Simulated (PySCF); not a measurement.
Compound: Al(NMe2Et)F3, C₄H₁₁AlF₃N.
SMILES: `CC[N](C)(C)->[Al]([F])([F])[F]`

The closed-shell ground state was solved at several levels (PySCF, density fitting, gas phase, non-relativistic). One conformer (not necessarily the lowest) at the PBE0-D3(BJ)/def2-SVP geometry, without solvent, vibrations or thermal averaging.

| level | basis functions | HOMO (eV) | LUMO (eV) | gap (eV) | dipole (D) |
| --- | --- | --- | --- | --- | --- |
| B3LYP/def2-SVPD | 281 | -9.13 | -0.22 | 8.91 | 6.19 |
| PBE0/pcSseg-1 (pcSseg-2 on Al) | 234 | -9.30 | 0.61 | 9.91 | 6.17 |
| B3LYP/pcSseg-1 (pcSseg-2 on Al) | 234 | -9.07 | 0.31 | 9.38 | 6.13 |

Problem. Estimate the row for PBE/pcSseg-1 (pcSseg-2 on Al), a basis of 234 functions; the other rows only guide the guess.

Solution. HOMO -7.77 eV, LUMO -0.24 eV, gap 7.53 eV, dipole 6.01 D.

Problem. Over all these levels, which gives the widest orbital gap and which the narrowest?

Solution. PBE0/pcSseg-1 (pcSseg-2 on Al) (global hybrid, 25 % exact exchange) has the widest, 9.91 eV, and PBE/pcSseg-1 (pcSseg-2 on Al) (GGA) the narrowest, 7.53 eV. The two share the basis. From the narrowest to the widest the HOMO moves by -1.53 eV and the LUMO by +0.85 eV.

Problem. In the pcSseg-1 (pcSseg-2 on Al) basis, how does the gap go with the fixed share of exact exchange?

Solution. PBE (0 %) 7.53 eV; B3LYP (20 %) 9.38 eV; PBE0 (25 %) 9.91 eV. Each rise in the share widens the gap here.

Problem. How far do the dipole and the HOMO energy spread over the levels?

Solution. The dipole runs from 6.01 to 6.19 D (mean 6.13 D) and the HOMO from -9.30 to -7.77 eV.

Wall-clock times with 20 atoms in the input: B3LYP/pcSseg-1 Al:pcSseg-2 NMR shielding, 20 s; PBE0/pcSseg-1 Al:pcSseg-2 NMR shielding, 25 s; PBE/pcSseg-1 Al:pcSseg-2 NMR shielding, 27 s; TDDFT B3LYP/def2-SVPD, 48 s. They ran on 2 threads of Intel Xeon 6975P-C. The times give a sense of scale, and aren't a controlled comparison. The hosts were shared with other jobs.
